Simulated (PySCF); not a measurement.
From one molecule to another.

First species: 4-bromopyridine, C5H4BrN.
Atom-mapped SMILES: `[Br:1][c:2]1[cH:3][cH:4][n:5][cH:6][cH:7]1` (hydrogens: H8 on C3; H9 on C4; H10 on C6; H11 on C7)

Structure used (PBE0-D3(BJ)/def2-SVP), in Å, numbered top down from 1:
```xyz
11
C5H4BrN angstrom
Br    -2.207    2.020    0.089
C     -0.821    0.749    0.033
C     -1.094   -0.579   -0.287
C     -0.022   -1.471   -0.311
N      1.235   -1.129   -0.049
C      1.475    0.144    0.253
C      0.490    1.129    0.311
H     -2.109   -0.911   -0.511
H     -0.203   -2.523   -0.561
H      2.517    0.410    0.468
H      0.739    2.160    0.565
```

Second species: N-ethylacetamide, C4H9NO.
Bonds: C1–C2, C2–N3, N3–C4, C4–C5, C4–O6 (double). Hydrogens: H7, H8, H9 on C1; H10, H11 on C2; H12 on N3; H13, H14, H15 on C5.

Levels: PBE0/pcSseg-1 for dipole moment, HOMO energy, LUMO energy and HOMO–LUMO gap; PBE0-D3(BJ)/def2-SVP for rotational constant A and rotational constant C. Geometries: PBE0-D3(BJ)/def2-SVP. Each species is one conformer at its optimised geometry, gas phase, non-relativistic unless stated. Electronic properties by PySCF.

Dipoles, sizes and rotational constants follow the conformer. The torsions of the flexible species, by atom-mapped SMILES:
- `[CH3:1][CH2:2][NH:3][C:4]([CH3:5])=[O:6]`: C1–C2–N3–C4 99°, C2–N3–C4–C5 -175°

(1) Which of the two has the higher LUMO energy, and by how much?

(2) Which has the higher dipole moment?

(3) Which has the higher rotational constant A?

(4) Which has the higher HOMO–LUMO gap?

(5) Which of the two has the higher HOMO energy, and by how much?

(6) Which has the higher rotational constant C?

## Answers

(1) The second: 0.88 eV against -1.19 eV, a difference of 2.07 eV.

(2) The second: 3.71 D against 0.83 D, a difference of 2.88 D.

(3) The second: 7.396 GHz against 6.036 GHz, a difference of 1.360 GHz.

(4) The second: 8.06 eV against 6.58 eV, a difference of 1.48 eV.

(5) The second: -7.18 eV against -7.77 eV, a difference of 0.59 eV.

(6) The second: 1.873 GHz against 0.849 GHz, a difference of 1.024 GHz.

On the first: A dipole of 0.83 D is allowed in C2v, and pure rotational transitions are dipole-allowed. The dipole equals about 2.8 × 10⁻³⁰ C·m (1 D = 3.33564 × 10⁻³⁰ C·m). Relativistic effects, spin–orbit coupling among them, are left out although an element past zinc is present.

On the second: The dipole matches unit charges of opposite sign 0.77 Å apart (1 e·Å = 4.8032 D). A dipole of 3.71 D is allowed in C1, and pure rotational transitions are dipole-allowed.

Wall-clock times with 11 to 15 atoms in the input: PBE0/pcSseg-1 NMR shielding (2 runs), 14 to 15 s each; PBE0-D3(BJ)/def2-SVP geometry optimisation (2 runs), 41 to 51 s each. They ran on one thread (processor not recorded). This isn't a like-for-like benchmark.
